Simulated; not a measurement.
Question: Charge is removed step by step from the 2p3/2 level of the molybdenum ion Mo14+, starting from [He] 2s2 2p(1/2: 2, 3/2: 4) 3s2 3p6 3d10. All-electron calculation, Dirac Kohn-Sham, BLYP, spin-unpolarised, spherical densities, finite nucleus; Fermi nuclear charge, rms radius 4.4091 fm. Program: a radial shooting solver on a logarithmic mesh with Libxc functionals. At the starting occupation the eigenvalue is -2778.1 eV. Estimate the energy to remove one whole electron from this level, the eigenvalue at the end, and how far E(n) bends from a straight line.

Answer: Delta-SCF 2844.2 eV; final eigenvalue -2910.9 eV; the deviation from the straight line is -16.592 eV at 0.5 electron removed, the largest on the grid computed. Slater's transition state (half an electron removed) gives 2844.1 eV. Integrating minus the eigenvalue over the occupation (Janak's theorem) gives 2844.2 eV. The mean slope of the eigenvalue, de/dn, is 133 eV per electron.

Cost: 9 timed runs behind this took 0.07 s of wall time each, on one thread (processor not recorded).
